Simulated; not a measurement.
Coupled-cluster diagnostics for the cluster BiC8⁺.

Geometry of the singlet (PBE-D4/def2-SVP):

Cartesian coordinates in Å:
```
Bi 0.579 -0.916 -2.938
C -0.581 0.017 2.642
C -0.274 0.819 1.530
C -0.195 -1.450 0.382
C 0.513 0.978 -1.992
C -0.387 -0.699 1.515
C 0.284 1.425 -0.799
C 0.048 -1.724 -0.814
C 0.014 1.549 0.473
```

In the def2 sets Bi takes a core potential; there is no spin–orbit coupling. Correlated methods freeze 12 core orbitals; core or outer-core shells of Bi are correlated, in sets that lack core-valence functions. Another isomer (singlet) lies 0.87 eV lower at PBE0-D4/def2-TZVP; other spin states weren't run for this one.

Question: Estimate the CCSD(T) correlation energy, the shares of MP2 and (T), T1 and the reference's ⟨S²⟩ for: charge 1, singlet, own geometry in def2-SVP; and the rough time on 4 threads of Arm Neoverse V2 on a shared host.

Answer: 
```csv
state,basis,correlation (eV),MP2 share (%),(T) share (%),T1,⟨S²⟩ (pure),wall time,remarks
"charge 1, singlet, own geometry",def2-SVP,-33.000,93.6,7.3,0.033,0.00 (0.00),60 s,"large T1, restricted SCF unstable"
```
Customary marks for T1 are 0.02 (closed shells), 0.045 (open shells) and about 0.05 (3d metals). T1 exceeds 0.02 in 1 of 1 rows and 0.045 in 0; the higher it lies, the less the single-reference result can be trusted.
